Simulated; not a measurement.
Os V, 72 electrons, occupied as [Xe] 4f14 5d2 6p2 (not the ground configuration).

All-electron calculation, non-relativistic Kohn-Sham, revTPSS, spin-polarised, spherical densities, point nucleus; open shells are filled with parallel spins first (spin-orbit coupling, left out, can overturn this in heavy ions); meta-GGA in the generalised Kohn-Sham scheme; relativity is left out, which matters for an element this heavy. Program: a radial shooting solver on a logarithmic mesh with Libxc functionals.

Energy parts (eV):
total: -443206.59
kinetic: 443097.26
electron-nucleus: -1051374.31
Hartree: 173687.82
exchange-correlation: -8617.37

Orbitals (lengths in bohr, moments of r in powers of bohr; <r^-3> diverges for s and p1/2):
orbital,occ.,eigenvalue (eV),<r^-3>,<r^4>
1s up,1,-67505.68,-,7.088e-07
1s down,1,-67505.64,-,7.088e-07
2s up,1,-11213.76,-,0.0001151
2s down,1,-11213.57,-,0.0001151
2p up,3,-10758.70,15410,0.00007239
2p down,3,-10758.54,15410,0.00007239
3s up,1,-2633.292,-,0.003971
3s down,1,-2633.224,-,0.003970
3p up,3,-2422.000,3320,0.003536
3p down,3,-2421.913,3320,0.003536
3d up,5,-2031.010,588.5,0.002384
3d down,5,-2030.858,588.5,0.002384
4s up,1,-587.2871,-,0.09135
4s down,1,-587.1492,-,0.09131
4p up,3,-497.8687,764.6,0.1001
4p down,3,-497.7085,764.3,0.1000
4d up,5,-335.1290,118.4,0.1242
4d down,5,-334.9055,118.4,0.1238
4f up,7,-120.3726,24.05,0.2654
4f down,7,-119.9750,24.14,0.2592
5s up,1,-130.9444,-,2.468
5s down,1,-129.1312,-,2.430
5p up,3,-103.1147,127.4,3.468
5p down,3,-101.1023,129.3,3.399
5d up,2,-58.9000,13.64,9.002
5d down,0,-56.4892,13.94,8.680
5f up,0,-22.6244,0.8280,107.9
6s up,0,-43.1189,-,56.21
6s down,0,-40.0179,-,55.33
6p up,2,-35.4664,24.88,84.83

The highest occupied level is 6p up at -35.466 eV. The configuration is held as typed, so some empty levels lie below it. Spin moment in Bohr magnetons: 4. Summed over all electrons, <r^2> = 42.89 bohr^2, which gives a Langevin (diamagnetic) susceptibility term of -34 x 10^-6 cm^3/mol.

Timing: the calculation behind this took 0.23 s of wall time on one thread (processor not recorded).
